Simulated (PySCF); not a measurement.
C10H12Si, SMILES `C(/C=C(\[SiH3])c1ccccc1)=C` (C–C–C–C torsion -178°, Si–C–C–C torsion -142°), neutral singlet in the gas phase. 

Cartesian coordinates (Å):
```xyz
23

C     -3.6533    -1.3469     1.2034
C     -2.9394    -0.5205     0.4179
C     -1.4879    -0.5337     0.3613
C     -0.6725     0.2770    -0.3658
Si    -1.2980     1.6546    -1.5031
C      0.7998     0.0921    -0.3027
C      1.3737    -1.1919    -0.2123
C      2.7566    -1.3596    -0.1444
C      3.6049    -0.2483    -0.1722
C      3.0545     1.0318    -0.2745
C      1.6708     1.1985    -0.3452
H     -4.7450    -1.3153     1.2250
H     -3.1622    -2.0809     1.8503
H     -3.4691     0.2010    -0.2108
H     -1.0158    -1.2829     1.0110
H     -0.4961     1.6486    -2.7592
H     -1.1392     2.9948    -0.8616
H     -2.7359     1.4806    -1.8478
H      0.7238    -2.0694    -0.2216
H      3.1762    -2.3667    -0.0815
H      4.6882    -0.3805    -0.1233
H      3.7061     1.9086    -0.2982
H      1.2599     2.2090    -0.4110
```
Charge 0, spin multiplicity 1.

All levels are single points at this geometry (B3LYP-D3(BJ)/def2-SVP); Pople sets use spherical d functions. Orbital energies aren't observables, and empty levels follow the basis.

HF/STO-3G in PySCF gives gap (eV) = 11.64.

Question: Estimate the gap (eV) from each of these levels: B3LYP-D3(BJ)/def2-TZVP in PySCF; PBE-D3(BJ)/def2-TZVP in PySCF; B3LYP/3-21G in PySCF; B3LYP/6-311+G** in PySCF; B3LYP/6-31G* in PySCF; M06-2X/6-31G* in PySCF; SVWN5/6-31G* in PySCF; HF/6-31G* in PySCF.

Answer: 
```
level                            gap (eV)
-------------------------------  --------
B3LYP-D3(BJ)/def2-TZVP in PySCF      4.39
PBE-D3(BJ)/def2-TZVP in PySCF        3.06
B3LYP/3-21G in PySCF                 4.59
B3LYP/6-311+G** in PySCF             4.38
B3LYP/6-31G* in PySCF                4.48
M06-2X/6-31G* in PySCF               6.65
SVWN5/6-31G* in PySCF                3.09
HF/6-31G* in PySCF                  10.18
```
